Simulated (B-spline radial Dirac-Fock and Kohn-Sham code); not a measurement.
Calculated with a radial finite-basis atomic code, using Dirac-Fock energy differences between relaxed states, corrected for Breit and QED terms. Free neutral atoms.

Question: Order these X-ray lines by photon energy, lowest first.
A. U Lβ5
B. Rn Lβ15
C. Fm Lη
D. Pd Kα1
E. Md Lη
F. Np Lγ5

Answer: B (14046.2 eV), A (17068.6 eV), C (19426.3 eV), E (19991.6 eV), F (20092.2 eV), D (21175.6 eV).
